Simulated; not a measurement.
Problem. These are the eigenvalues of the occupied orbitals of an atom or ion with whole-number occupations (hartree). Calculated with a radial shooting solver on a logarithmic mesh with Libxc functionals: scalar-relativistic Kohn-Sham, HCTH/407, spin-polarised, spherical densities, point nucleus.

1s up: -3830.405
1s down: -3830.403
2s up: -704.8426
2s down: -704.8413
2p up: -593.9202
2p down: -593.9188
3s up: -175.3097
3s down: -175.3083
3p up: -144.1554
3p down: -144.1540
3d up: -115.3479
3d down: -115.3465
4s up: -43.40591
4s down: -43.40376
4p up: -33.20803
4p down: -33.20553
4d up: -22.34387
4d down: -22.34100
4f up: -10.58616
4f down: -10.58318
5s up: -9.40834
5s down: -9.40379
5p up: -6.35544
5p down: -6.34971
5d up: -3.01948
5d down: -3.00598
6s up: -1.69846
6p up: -0.97965
6p down: -0.94840
7s up: -0.33400
7s down: -0.33361

Which element is it, and in what charge state? The configuration may be excited. Open shells, if any, are filled with parallel spins first.

Solution. Z = 88, radium, charge +1: Ra+ in [Xe] 4f14 5d10 6s1 6p6 7s2. The list shows which subshells hold electrons but not how many an open one holds; the 1s level, -3830.4 hartree, gives Z - s = 87.5 by -(Z - s)^2/2, which with screening and relativity narrows Z to a few neighbours, and the depths of the outer levels then fix element, charge and occupations together.

Cost: the run behind this needed 0.62 s of wall time on one thread (processor not recorded).
